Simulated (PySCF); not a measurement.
Consider triethylborane, `CCB(CC)CC` (C6H15B). Numbering: `[CH3:1][CH2:2][B:3]([CH2:4][CH3:5])[CH2:6][CH3:7]`

Energies: ωB97X-D3(BJ)/ma-def2-TZVP (PySCF, density fitting, integration grid level 2) on PBE0-D3(BJ)/ma-def2-SVP structures. The prefix ma- adds one diffuse s and one diffuse p function on all atoms but H. ωB97X-D3(BJ) is ωB97X-V with D3(BJ) in place of VV10. Zero-point and thermal terms (298.15 K, 1 bar) come from unscaled GFN2-xTB harmonic frequencies, with soft modes damped to free rotors in the entropy. These were taken at the GFN2-xTB minima.

What are the vertical and the adiabatic ionisation energy for forming the radical cation?

10.06 eV vertical and 9.13 eV adiabatic, the latter with zero-point energy.

Where does the unpaired spin of the relaxed radical cation sit?

C2 (methylene carbon) 0.39, C6 (methylene carbon) 0.27, B3 (boron) 0.17 (intrinsic atomic orbital populations).

How far is −ε(HOMO) from the vertical value by ΔSCF?

−ε(HOMO) = 10.33 eV, which is 0.26 eV above the ΔSCF value.

Differences come from unrounded values, so a last digit can differ from that of the printed terms.

A run of the PySCF calculation behind this (22 atoms in its input) took 20 min of wall time on one thread of Intel Xeon 6975P-C, with a peak memory of 1.8 GiB. The host was shared, so the time is rough.
